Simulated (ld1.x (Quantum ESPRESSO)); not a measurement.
Building the PAW potential for Np (Z = 93) (BP86, scalar-relativistic).

| Item | Value |
| --- | --- |
| Element | neptunium |
| Generator | ld1.x (Quantum ESPRESSO) 7.5 |
| Type | PAW |
| Functional | BP86 |
| Relativity | scalar-relativistic |
| Frozen core | [Xe] 4f14 5d10 |
| Valence charge | 15 |
| Reference configuration | 5f4 6s2 6p6 6d1 7s1.5 7p0 (charge +0.5) |
| Partial waves | 6s (bound): rcut 1.80, rcutus 2.30 bohr; 7s (bound): rcut 1.80, rcutus 2.30 bohr; 6p (bound): rcut 2.70, rcutus 3.00 bohr; 7p (bound, empty): rcut 2.70, rcutus 3.00 bohr; 6d (bound): rcut 2.50, rcutus 3.00 bohr; 6d channel at 4.1 Ry: rcut 2.50, rcutus 3.00 bohr; 5f (bound): rcut 1.50, rcutus 1.75 bohr; 5f channel at 0.55 Ry: rcut 1.50, rcutus 1.75 bohr |
| Local potential | all-electron potential smoothed inside 1.35 bohr (lloc = -1) |
| Core correction | a·sin(br)/r model core, default radius (core density twice the valence density) |
| Augmentation charge | PSQ, inside the norm-conserving radii |

All-electron outer shells of the reference configuration (BP86, scalar-relativistic, ld1.x):

```
shell  level (eV)  outermost node (bohr)  outermost maximum (bohr)
   5p     -220.45                   0.40                      0.69
   5d     -107.71                   0.42                      0.78
   6s      -53.04                   0.76                      1.32
   6p      -27.06                   0.87                      1.58
   5f       -7.33                   0.43                      1.02
   7s       -6.97                   1.71                      3.34
   6d       -5.12                   1.05                      2.35
   7p       -3.27                   2.16                      4.56
```

(1) Is a potential produced?

## Answers

(1) No. ld1.x (Quantum ESPRESSO) 7.5 stopped with "new_paw_hamiltonian: negative rho": the spherical valence density built from the smooth waves and the augmentation charge turned negative at some radius.

Timing: the calculation behind this lasted 0.19 s of wall time on one thread (processor not recorded).
